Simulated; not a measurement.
## Molecular dynamics of C2H8BNO

The input (input.yaml):

```yaml
crystal:
  periodic: [false, false, false]
  atoms:
    - { symbol: B, position_ang: [-0.9084, -0.272, 0.4085] }
    - { symbol: O, position_ang: [0.3897, 0.6645, 1.1081] }
    - { symbol: C, position_ang: [0.407, 2.061, 1.0688] }
    - { symbol: "N", position_ang: [-0.0821, -0.8998, -0.4241] }
    - { symbol: C, position_ang: [0.0009, -1.9479, -1.3874] }
    - { symbol: H, position_ang: [0.8173, -0.1043, 0.1737] }
    - { symbol: H, position_ang: [-1.9842, -0.1336, 0.8006] }
    - { symbol: H, position_ang: [1.3895, 2.408, 1.403] }
    - { symbol: H, position_ang: [-0.3544, 2.4632, 1.7418] }
    - { symbol: H, position_ang: [0.2185, 2.4443, 0.0595] }
    - { symbol: H, position_ang: [0.8239, -2.6211, -1.1296] }
    - { symbol: H, position_ang: [-0.9228, -2.5331, -1.444] }
    - { symbol: H, position_ang: [0.2051, -1.5294, -2.3788] }
magnetization:
  spin_polarized: true
basis:
  gaussian: { orbitals: "6-31G" }
hamiltonian:
  xc: { name: BHLYP }
  dispersion: d4
md:
  timestep: 0.5
  n_steps: 150
  ensemble: nve
  temperature: 300.0
  initial_velocities: maxwell_boltzmann
  seed: 737359
```

Launched with:

```bash
$ dft run input.yaml --threads 1 --pin off --max-ram 2048MiB --backend cpu --events-out ev --progress --plain --runs-dir out
```

It starts from a rough guess of a transition structure, not a stationary point.

Output, in part (step lines, the closing report, with atoms numbered from 0):

```
md step     0: t =     0.00 fs  T =   300.0 K  F+E_penalty+E_count = -6411.09177558 eV  E_kin = 0.426558 eV  conserved = -6410.66521758 eV  (28 SCF iters)
[... lines left out ...]
Total energy: -6412.89312536 eV, -235.6694755420 hartree
Atom 0 at    -0.252253    -0.085760     0.032423 Å, force    -0.892184     5.650212     5.029337 eV/Å
Atom 1 at     0.543240     0.749027     0.962560 Å, force    -2.799205     2.142593    -0.885745 eV/Å
Atom 2 at    -0.100132     2.136316     1.468104 Å, force     1.067711    -1.480484    -1.264665 eV/Å
Atom 3 at     0.369076    -1.060273    -0.581914 Å, force    -2.160779    -2.572477    -2.479508 eV/Å
Atom 4 at    -0.532953    -2.042811    -1.168015 Å, force    -0.520546    -1.069271     1.081041 eV/Å
Atom 5 at     1.304060    -1.112087    -0.732443 Å, force     2.921941    -0.356807    -0.197046 eV/Å
Atom 6 at    -1.472312     0.136023     0.054562 Å, force     1.128861    -0.354117    -0.301733 eV/Å
Atom 7 at     0.314720     2.224074     2.448308 Å, force    -0.006326    -0.062806     0.560792 eV/Å
Atom 8 at    -1.212203     2.169018     1.497885 Å, force     1.007133    -0.558102    -0.256287 eV/Å
Atom 9 at     0.289315     3.000768     0.878123 Å, force    -0.347076    -1.161448     0.115327 eV/Å
Atom 10 at    -0.331049    -3.027415    -0.709275 Å, force    -0.215197     0.337324    -0.405577 eV/Å
Atom 11 at    -1.535893    -1.713717    -0.799435 Å, force     0.780982    -0.827845    -1.007932 eV/Å
Atom 12 at    -0.502808    -2.158171    -2.247533 Å, force     0.034684     0.313227     0.011996 eV/Å
Dipole moment:    -0.146357    -0.037677    -0.250009 e Å
```

The steps, from the saved trajectory:

```
time (fs)  T (K)  potential energy less start (eV)  conserved less start (meV/atom)
        0    300                             0.000                             0.00
      2.5    275                             0.040                             0.30
        5    727                            -0.607                            -0.01
      7.5    897                            -0.842                             0.53
       10   1368                            -1.524                            -0.48
     12.5   1026                            -1.029                             0.24
       15   1319                            -1.456                            -0.50
     17.5    959                            -0.926                             0.77
       20   1371                            -1.525                            -0.22
     22.5   1251                            -1.352                             0.05
       25   1403                            -1.575                            -0.59
     27.5   1098                            -1.130                             0.40
       30   1487                            -1.689                            -0.11
     32.5   1454                            -1.640                             0.07
       35   1525                            -1.754                            -0.90
     37.5   1227                            -1.328                            -0.74
       40    895                            -0.843                             0.27
     42.5   1067                            -1.091                             0.00
       45   1063                            -1.087                            -0.21
     47.5   1337                            -1.487                            -0.95
       50    926                            -0.886                             0.30
     52.5   1307                            -1.436                            -0.27
       55   1207                            -1.281                             0.71
     57.5   1277                            -1.393                            -0.31
       60    840                            -0.765                             0.26
     62.5   1280                            -1.403                            -0.72
       65   1164                            -1.226                             0.14
     67.5   1460                            -1.650                            -0.06
       70   1452                            -1.636                             0.17
     72.5   1732                            -2.050                            -1.05
       75   1557                            -1.801                            -1.08
```

All steps were run. The conserved energy stayed within 1.1 meV per atom of its start (net change -1.1 meV per atom), so the integration is sound. The kinetic energy rose, since the run started high on the potential surface and went downhill. A run of 0.075 ps of so small a system gives no equilibrium averages. The orbitals were unrestricted but ended closed-shell. Limits of this set-up: no polarisation functions.

The planned step would form O2–H6 and break B1–O2, N4–H6. These pairs go: O2–H6 1.28 → 2.63 Å, B1–O2 1.75 → 1.48 Å, N4–H6 1.34 → 0.95 Å. In the last frame they stand as before the step (other bonds may differ from the relaxed reactants and products). It ends as one piece, C2H8BNO. Pairs count as bonded within 1.25 times the sum of covalent radii (0.12 Å more for H–H).

Last frame:

```xyz
13
Properties=species:S:1:pos:R:3
B -0.252 -0.086 0.032
O 0.543 0.749 0.963
C -0.100 2.136 1.468
N 0.369 -1.060 -0.582
C -0.533 -2.043 -1.168
H 1.304 -1.112 -0.732
H -1.472 0.136 0.055
H 0.315 2.224 2.448
H -1.212 2.169 1.498
H 0.289 3.001 0.878
H -0.331 -3.027 -0.709
H -1.536 -1.714 -0.799
H -0.503 -2.158 -2.248
```

Time of the run: 12 min on 1 thread of Arm Neoverse V1, on a shared host, peak memory 0.18 GiB.
